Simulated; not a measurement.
Reactions of `C=C[SiH2][S][GeH3]`.

Isolated molecules relaxed with PBE0-D4/def2-TZVP; ΔE leaves out vibrations. CBS: MP2 limit from def2 TZ/QZ plus the TZ coupled-cluster correction, frozen cores. This one scheme is used for every species, atoms too. No spin–orbit coupling; open shells (•) take unrestricted orbitals. Spin–orbit coupling would lower the free atoms: a little for C, S, Si; clearly for Ge. Bonds to Ge are less sure, by a few kJ/mol each and by 10 to 20 or more in all where they break to atoms, as the def2 sets lack core-valence functions. Scalar relativity is left out up to krypton. One conformer a species, not always the lowest.

Order these by ΔE at CCSD(T)/CBS, lowest first. (Estimate.)
A. `C=C[SiH2][S][GeH3]` + `N[SiH](Cl)Cl` → `C=C[SiH2]N[SiH](Cl)Cl` + `[SH][GeH3]`
B. `C=C[SiH2][S][GeH3]` + H₂ → `[SiH3][S][GeH3]` + `C=C`
C. `C=C[SiH2][S][GeH3]` + H₂O → `O[SiH2][S][GeH3]` + `C=C`
D. `C=C[SiH2][S][GeH3]` + H–F → `C=CF` + `[SiH3][S][GeH3]`
E. `C=C[SiH2][S][GeH3]` + `CN[SiH2]F` → `C[N]([GeH3])[SiH2]F` + `C=C[SiH2]S`
F. `C=C[SiH2][S][GeH3]` → 2 C• + Ge• + 8 H• + S• + Si•
G. `C=C[SiH2][S][GeH3]` + `NCS` → `NC[S][GeH3]` + `C=C[SiH2]S`
H. `C=C[SiH2][S][GeH3]` + `OB(O)O` → `OB(O)[O][GeH3]` + `C=C[SiH2]S`

C (-86.3 kJ/mol), B (-10.6 kJ/mol), G (-2.5 kJ/mol), A (+9.3 kJ/mol), H (+25.1 kJ/mol), E (+43.4 kJ/mol), D (+85.7 kJ/mol), F (+4413.4 kJ/mol).

Largest T1 diagnostic: 0.012, for `OB(O)[O][GeH3]`.

Wall times of runs on species here: PBE0-D4/def2-TZVP vibrational analysis (15 runs), 0.15 s to 3.6 min each. They ran on 2 to 4 threads of various AMD EPYC, Arm Neoverse and Intel Xeon processors (where recorded), plus one NVIDIA H100 GPU for 2 of the runs. Some shared hosts and GPUs; development build.
